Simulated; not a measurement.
`FC[Se][AlH2]` + `BC` → `CB[Se]CF` + `[AlH3]`  (formal exchange of groups at the Se–Al bond)

Computed with an electronic-structure code on PBE0-D4/def2-TZVP structures; ΔE is electronic, products minus reactants. CCSD(T)/CBS is the MP2 limit (def2-TZVPP, def2-QZVPP) plus CCSD(T) − MP2 in def2-TZVPP, frozen cores. This one scheme is used for every species. Functionals use def2-TZVPP. B3LYP here is the variant with VWN-RPA as its local correlation; programs differ in this. For Se outer-core shells are correlated without core-valence functions, which leaves a few kJ/mol of doubt a bond. Scalar relativity is left out up to krypton. Each species was taken in one conformer, which may not be the lowest. Close contacts that the SMILES don't draw, and that count in the energies: Al···F 2.01 Å in `FC[Se][AlH2]`.

```csv
level,ΔE (kJ/mol),difference from CCSD(T)/CBS
PBE-D4,21.3,-16.3
PBE0-D4,28.1,-9.5
ωB97M-V,40.5,2.9
B2PLYP,33.6,-4.0
PBE,22.0,-15.6
r2SCAN,33.9,-3.7
PBE0,28.8,-8.8
B3LYP,30.5,-7.1
HF/def2-TZVPP,43.3,5.7
MP2/def2-TZVPP,34.3,-3.3
CCSD/def2-TZVPP,34.6,-3.0
MP2/def2-QZVPP,37.5,-0.1
SCS-MP2/def2-QZVPP,39.0,1.4
HF/CBS(def2),44.8,7.2
MP2/CBS(def2),39.0,1.4
CCSD/CBS(def2),39.3,1.7
CCSD(T)/CBS,37.6,0
```

Largest T1 diagnostic among the species: 0.012.

In def2-TZVPP, CCSD(T) changes the Hartree–Fock value by −10.3 kJ/mol (the triples alone add −1.7 kJ/mol) and MP2 changes it by −8.9 kJ/mol. From PBE to PBE0 (25 % exact exchange), in def2-TZVPP and without D4, ΔE moves by +6.8 kJ/mol.

CCSD(T)/CBS has its own doubt, a few kJ/mol and more with outer-core shells, so smaller differences from it don't rank the levels.

Wall times of runs on species here (4 to 11 atoms): PBE-D4/def2-TZVPP single point (4 runs), 0.4 to 2.8 s each; CCSD(T)/def2-TZVPP single point (4 runs), 0.85 s to 5.4 min each. They ran on 2 to 4 threads of Arm Neoverse V1 (where recorded). Some hosts were shared, so the times are rough. The program was a development build.
